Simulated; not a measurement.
Reactions of `CBSCF`.

Isolated molecules relaxed with PBE0-D4/def2-TZVP; ΔE leaves out vibrations. CBS: MP2 limit from def2 TZ/QZ plus the TZ coupled-cluster correction, frozen cores. This one scheme is used for every species. Each species was taken in one conformer, which may not be the lowest.

Order these by ΔE at CCSD(T)/CBS, lowest first. (Best estimate.)
A. `CBSCF` + CH₃NH₂ → `CBNC` + `FCS`
B. `CBSCF` + `NCF` → `CBNCF` + `FCS`
C. `CBSCF` + `NC[SiH3]` → `FCNC[SiH3]` + `CBS`
D. `CBSCF` + HCl → `CBCl` + `FCS`

A (-0.54 eV), B (-0.38 eV), C (-0.26 eV), D (-0.03 eV).

Largest T1 diagnostic: 0.013, for `CBS`.

Wall-clock times of runs on species here: PBE0-D4/def2-TZVP vibrational analysis (9 runs), 1.5 s to 6.8 min each. They ran on 2 to 4 threads of Arm Neoverse V1 or Arm Neoverse V2 (where recorded). Some shared hosts; development build.
